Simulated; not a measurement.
The gradient vanishes at this geometry of Cu2H2 (point group D∞h).

```xyz
4

Cu     0.0000     0.0000    -1.3938
Cu     0.0000     0.0000     1.3938
H      0.0000     0.0000    -2.8790
H      0.0000     0.0000     2.8790
```
Charge 0, spin multiplicity 1.

Problem. Minimum or saddle, according to PBE/def2-TZVP, restricted?

Solution. Saddle of order 4, 560i, 560i, 292i, 292i cm⁻¹. Vibrational wavenumbers (cm⁻¹): 560i, 560i, 292i, 292i, 62, 1794, 1820. The lowest imaginary mode moves mainly H4, H3. Stepping along it and relaxing lowers the energy by 20.6 kcal/mol: the network is kept, and the end is a trans-bent chain H–Cu–Cu–H (that point against this one: Cu–Cu 2.34 against 2.79 Å; sorted bond angles differing by up to 69°), and the point group is then C2h (first-order saddle, 176i cm⁻¹). Further pushes lead 10.6 kcal/mol lower still, to a minimum (planar, 4 bonds (1 Cu with 2 neighbours, 1 Cu with 3 neighbours, 1 H with 2 neighbours); Cs).
